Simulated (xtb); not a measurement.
xtb input (GFN2-xTB):

```bash
xtb mol.xyz --gfn 2 --sp --chrg -1 --uhf 0
```
mol.xyz:
```
1

F      0.00000000     0.00000000     0.00000000
```

Output (F⁻ fills all four valence orbitals of the minimal basis, so there is no LUMO and the printed HOMO-LUMO gaps have no physical meaning):

```
-----------------------------------------------------------
     |                   =====================                   |
     |                           x T B                           |
     |                   =====================                   |
     |                         S. Grimme                         |
     |          Mulliken Center for Theoretical Chemistry        |
     |                    University of Bonn                     |
      -----------------------------------------------------------

   xtb is free software: you can redistribute it and/or modify it under
   the terms of the GNU Lesser General Public License as published by
   the Free Software Foundation, either version 3 of the License, or
   (at your option) any later version.

   xtb is distributed in the hope that it will be useful,
   but WITHOUT ANY WARRANTY; without even the implied warranty of
   MERCHANTABILITY or FITNESS FOR A PARTICULAR PURPOSE.  See the
   GNU Lesser General Public License for more details.

   Cite this work as:
   * C. Bannwarth, E. Caldeweyher, S. Ehlert, A. Hansen, P. Pracht,
     J. Seibert, S. Spicher, S. Grimme, WIREs Comput. Mol. Sci., 2020, 11,
     e01493. DOI: 10.1002/wcms.1493

   for GFN2-xTB:
   * C. Bannwarth, S. Ehlert and S. Grimme., J. Chem. Theory Comput., 2019,
     15, 1652-1671. DOI: 10.1021/acs.jctc.8b01176
   for GFN1-xTB:
   * S. Grimme, C. Bannwarth, P. Shushkov, J. Chem. Theory Comput., 2017,
     13, 1989-2009. DOI: 10.1021/acs.jctc.7b00118
   for GFN0-xTB:
   * P. Pracht, E. Caldeweyher, S. Ehlert, S. Grimme, ChemRxiv, 2019, preprint.
     DOI: 10.26434/chemrxiv.8326202.v1
   for GFN-FF:
   * S. Spicher and S. Grimme, Angew. Chem. Int. Ed., 2020, 59, 15665-15673.
     DOI: 10.1002/anie.202004239

   for ALPB and GBSA implicit solvation:
   * S. Ehlert, M. Stahn, S. Spicher, S. Grimme, J. Chem. Theory Comput.,
     2021, 17, 4250-4261. DOI: 10.1021/acs.jctc.1c00471

   for ddCOSMO and CPCM-X implicit solvation:
   * M. Stahn, S. Ehlert, S. Grimme, J. Phys. Chem. A,
     2023, XX, XXXX-XXXX. DOI: 10.1021/acs.jpca.3c04382

   for DFT-D4:
   * E. Caldeweyher, C. Bannwarth and S. Grimme, J. Chem. Phys., 2017,
     147, 034112. DOI: 10.1063/1.4993215
   * E. Caldeweyher, S. Ehlert, A. Hansen, H. Neugebauer, S. Spicher,
     C. Bannwarth and S. Grimme, J. Chem. Phys., 2019, 150, 154122.
     DOI: 10.1063/1.5090222
   * E. Caldeweyher, J.-M. Mewes, S. Ehlert and S. Grimme, Phys. Chem. Chem. Phys.
     2020, 22, 8499-8512. DOI: 10.1039/D0CP00502A

   for sTDA-xTB:
   * S. Grimme and C. Bannwarth, J. Chem. Phys., 2016, 145, 054103.
     DOI: 10.1063/1.4959605

   in the mass-spec context:
   * V. Asgeirsson, C. Bauer and S. Grimme, Chem. Sci., 2017, 8, 4879.
[...]
  21     -4.9096355  0.000000E+00  0.448E-02    0.00       0.0  T
  22     -4.9096355  0.000000E+00  0.359E-02    0.00       0.0  T
  23     -4.9096355  0.000000E+00  0.287E-02    0.00       0.0  T
  24     -4.9096355  0.000000E+00  0.230E-02    0.00       0.0  T
  25     -4.9096355  0.000000E+00  0.184E-02    0.00       0.0  T
  26     -4.9096355  0.000000E+00  0.147E-02    0.00       0.0  T
  27     -4.9096355  0.000000E+00  0.118E-02    0.00       0.0  T
  28     -4.9096355  0.000000E+00  0.940E-03    0.00       0.0  T
  29     -4.9096355  0.000000E+00  0.752E-03    0.00       0.0  T
  30     -4.9096355  0.000000E+00  0.602E-03    0.00       0.0  T
  31     -4.9096355  0.000000E+00  0.481E-03    0.00       0.0  T
  32     -4.9096355  0.000000E+00  0.385E-03    0.00       0.0  T
  33     -4.9096355  0.000000E+00  0.308E-03    0.00       0.0  T
  34     -4.9096355  0.000000E+00  0.247E-03    0.00       0.0  T
  35     -4.9096355  0.000000E+00  0.197E-03    0.00       0.0  T
  36     -4.9096355  0.000000E+00  0.158E-03    0.00       0.0  T
  37     -4.9096355  0.000000E+00  0.126E-03    0.00       0.0  T
  38     -4.9096355  0.000000E+00  0.101E-03    0.00       0.0  T
  39     -4.9096355  0.000000E+00  0.808E-04    0.00       0.0  T
  40     -4.9096355  0.000000E+00  0.646E-04    0.00       0.0  T

   *** convergence criteria satisfied after 40 iterations ***

         #    Occupation            Energy/Eh            Energy/eV
      -------------------------------------------------------------
         1        2.0000           -0.2859785              -7.7819
         2        2.0000           -0.0293088              -0.7975
         3        2.0000           -0.0293088              -0.7975
         4        2.0000           -0.0293088              -0.7975 (HOMO)
      -------------------------------------------------------------
                  HL-Gap            0.0293088 Eh            0.7975 eV
             Fermi-level            0.0000000 Eh            0.0000 eV

 SCC (total)                   0 d,  0 h,  0 min,  0.006 sec
 SCC setup                      ...        0 min,  0.004 sec ( 71.536%)
 Dispersion                     ...        0 min,  0.000 sec (  0.597%)
 classical contributions        ...        0 min,  0.000 sec (  0.182%)
 integral evaluation            ...        0 min,  0.000 sec (  2.931%)
 iterations                     ...        0 min,  0.001 sec ( 22.422%)
 molecular gradient             ...        0 min,  0.000 sec (  1.193%)
 printout                       ...        0 min,  0.000 sec (  0.884%)

         :::::::::::::::::::::::::::::::::::::::::::::::::::::
         ::                     SUMMARY                     ::
         :::::::::::::::::::::::::::::::::::::::::::::::::::::
         :: total energy              -4.909635517990 Eh    ::
         :: gradient norm              0.000000000000 Eh/a0 ::
         :: HOMO-LUMO gap              0.000000000000 eV    ::
         ::.................................................::
         :: SCC energy                -4.909635517990 Eh    ::
         :: -> isotropic ES            0.286566576838 Eh    ::
         :: -> anisotropic ES          0.000000000000 Eh    ::
         :: -> anisotropic XC          0.000000000000 Eh    ::
         :: -> dispersion              0.000000000000 Eh    ::
         :: repulsion energy           0.000000000000 Eh    ::
         :: add. restraining           0.000000000000 Eh    ::
         :: total charge              -1.000000000000 e     ::
         :::::::::::::::::::::::::::::::::::::::::::::::::::::

           -------------------------------------------------
          |                Property Printout                |
           -------------------------------------------------

    * Orbital Energies and Occupations
Note: The following floating-point exceptions are signalling: IEEE_DENORMAL
normal termination of xtb

         #    Occupation            Energy/Eh            Energy/eV
      -------------------------------------------------------------
         1        2.0000           -0.2859785              -7.7819
         2        2.0000           -0.0293088              -0.7975
         3        2.0000           -0.0293088              -0.7975
         4        2.0000           -0.0293088              -0.7975 (HOMO)
      -------------------------------------------------------------
                  HL-Gap            0.0293088 Eh            0.7975 eV
             Fermi-level            0.0000000 Eh            0.0000 eV

     #   Z          covCN         q      C6AA      α(0)
     1   9 F        0.000    -1.000    24.536     5.769

 Mol. C6AA /au·bohr⁶  :         24.536106
 Mol. C8AA /au·bohr⁸  :        419.843445
 Mol. α(0) /au        :          5.769328

Wiberg/Mayer (AO) data.
largest (>0.10) Wiberg bond orders for each atom

 ---------------------------------------------------------------------------
     #   Z sym  total        # sym  WBO       # sym  WBO       # sym  WBO
 ---------------------------------------------------------------------------
     1   9 F    0.000
 ---------------------------------------------------------------------------

molecular dipole:
                 x           y           z       tot (Debye)
 q only:        0.000       0.000       0.000
   full:        0.000       0.000       0.000       0.000
molecular quadrupole (traceless):
                xx          xy          yy          xz          yz          zz
 q only:        0.000       0.000       0.000       0.000       0.000       0.000
  q+dip:        0.000       0.000       0.000       0.000       0.000       0.000
   full:        0.000       0.000       0.000       0.000       0.000       0.000

           -------------------------------------------------
          | TOTAL ENERGY               -4.909635517990 Eh   |
          | GRADIENT NORM               0.000000000000 Eh/α |
          | HOMO-LUMO GAP               0.797534237215 eV   |
           -------------------------------------------------

------------------------------------------------------------------------
------------------------------------------------------------------------
 total:
 SCF:
```
